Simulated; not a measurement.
Species: Cm31+. Configuration: [Kr] 4d10 4f14 5s2 5p3. Calculated with a radial shooting solver on a logarithmic mesh with Libxc functionals: scalar-relativistic Kohn-Sham, LDA (Slater exchange, VWN5 correlation), spin-polarised, spherical densities, finite nucleus; open shells are filled with parallel spins first (spin-orbit coupling, left out, can overturn this in heavy ions); Fermi nuclear charge, rms radius 5.8153 fm.

Normalised radial functions P(r) = r R(r), r in bohr:

| r | 4f up |
|---|---|
| 0.0008769 | 0.0000 |
| 0.001298 | 0.0000 |
| 0.001921 | 0.0000 |
| 0.002842 | 0.0000 |
| 0.004207 | 0.0000 |
| 0.006176 | 0.0001 |
| 0.00914 | 0.0004 |
| 0.01353 | 0.0015 |
| 0.02002 | 0.0059 |
| 0.02963 | 0.0218 |
| 0.04384 | 0.0746 |
| 0.06489 | 0.2257 |
| 0.09526 | 0.5659 |
| 0.141 | 1.1546 |
| 0.2086 | 1.7462 |
| 0.3088 | 1.7991 |
| 0.457 | 1.1421 |
| 0.6763 | 0.3755 |
| 1.001 | 0.0459 |
| 1.469 | 0.0014 |

4f up: eigenvalue -1329.4 eV, 0 radial nodes, <r> = 0.318 bohr, 90 % of the charge inside 0.485 bohr.

The run behind this took 0.22 s of wall time on one thread (processor not recorded).
